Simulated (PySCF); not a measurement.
H10PSi3, SMILES [SiH3][PH+]([SiH3])[SiH3], charge +1. Heavy atoms are numbered as in [SiH3:1][PH+:2]([SiH3:3])[SiH3:4]. Hydrogens are named by the atom that carries them.

Geometry: PBE-D3(BJ)/def2-SVP. The isomer is the one that the SMILES or the coordinates give; other isomers of the formula were not compared.

These are CAM-B3LYP/def2-TZVP in PySCF values and carry that method's errors.

ESP charges are fitted to the potential on shells at 1.4 to 2.0 van der Waals radii. Atomic charges (e), one atom of each kind:

```csv
atom,Löwdin,meta-Löwdin,IAO,ESP fit,Mulliken
Si1 (SiH3),0.21,[?],0.52,0.34,0.18
P2 (PH),0.39,[?],0.02,-0.29,-0.09
H on Si1,-0.01,[?],-0.07,0.01,0.05
H on P2,0.07,[?],0.05,0.21,0.15
```

Task: Fill in the missing entries. (Estimate from the structure and the level; the computed values follow.)

Result: 
- Si1 (SiH3), meta-Löwdin: 0.43
- P2 (PH), meta-Löwdin: 0.00
- H on Si1, meta-Löwdin: -0.04
- H on P2, meta-Löwdin: 0.07

Task: Give the Mayer and Wiberg (Löwdin basis) orders of the bonds. (The exact figures need the calculation; the answer reports its results.)

Result: 
```tsv
bond	Mayer	Wiberg
Si1–P2	0.88	1.11
P2–Si3	0.88	1.11
P2–Si4	0.88	1.11
```
